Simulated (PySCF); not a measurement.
Constitutional and geometric isomers with formula C3H4O. Isolated molecules, 0 K electronic values unless said otherwise. One relaxed conformer stands for each flexible species; it need not be the lowest. Strings in code marks are SMILES.

Quantity: vertical ionisation energy (energy after one electron is removed minus that of the parent at the parent's geometry), in eV.

A: `CC#CO`
B: `CC=C=O`
C: `O=C1CC1`
D: `OC1=CC1` (H–O–C–C torsion 180°)
E: `C#CCO`
F: `C#COC`

Question: Rank these by vertical ionisation energy (energy after one electron is removed minus that of the parent at the parent's geometry) (lowest first), as B3LYP/6-31G* // PBE-D3(BJ)/def2-TZVP (PySCF) gives it.

Answer: D (8.70 eV), B (8.86 eV), A (8.92 eV), F (9.20 eV), C (9.27 eV), E (9.91 eV)
